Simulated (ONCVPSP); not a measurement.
Plane-wave convergence, ONCV potential for K (Z = 19)

| Property | Result |
| --- | --- |
| Element | K (Z = 19) |
| Generator | ONCVPSP 4.0.1 |
| Type | optimised norm-conserving Vanderbilt (ONCV) |
| Functional | PBE |
| Relativity | scalar-relativistic |
| Frozen core | [Ar] |
| Valence charge | 1 |
| Reference configuration | 4s1 |
| Partial waves | 4s: rc 4.00 bohr, ncon 5, nbas 8, qcut 1.7 1/bohr, 1 projector; p scattering state at 0.02 Ha: rc 3.55 bohr, ncon 3, nbas 6, qcut 2.4 1/bohr, 2 projectors, debl 2.8 Ha; d scattering state at 0.12 Ha: rc 3.80 bohr, ncon 4, nbas 8, qcut 2.3 1/bohr, 2 projectors, debl 3.8 Ha |
| Local potential | polynomial inside 3.45 bohr (lpopt 5, dvloc0 0 Ha) |
| Core correction | Teter function, fcfact 2, rcfact 1.2 |

Task: For each optimised wave give the share of its norm inside rc, the residual kinetic energy above qcut (Ha) and the cutoffs (Ha) for errors of 10, 1, 0.1 and 0.01 mHa per electron.

Result:

| wave | norm inside rc | residual KE | 10 mHa | 1 mHa | 0.1 mHa | 0.01 mHa |
| --- | --- | --- | --- | --- | --- | --- |
| 4s | 0.335 | 6.3e-04 | 0.4 | 1.3 | 6.5 | 9.3 |
| p projector 1 | 0.179 | 1.7e-05 | 0.3 | 0.6 | 1.4 | 5.8 |
| p projector 2 | 0.184 | 9.0e-02 | 7.3 | 12.3 | 22.6 | 48.0 |
| d projector 1 | 0.396 | 1.8e-02 | 3.1 | 14.1 | 17.1 | 23.3 |
| d projector 2 | 0.178 | 7.1e-01 | 21.5 | 26.2 | 38.8 | 62.7 |

The occupied waves need 1.3 Ha and 6.5 Ha for 1 and 0.1 mHa. The cutoffs count occupied waves only; projector 2 of the d channel, the hardest unoccupied one, needs 26 Ha at the loose tolerance. Note: no bound ghost flagged; GHOST(+) flagged for p at 89.1 eV, d at 147.8 eV, d at 389.5 eV. 1 of 2 tests not solved or not reliable.

Run time: the ONCVPSP run behind this took 3.7 s (wall time) on one thread (processor not recorded).
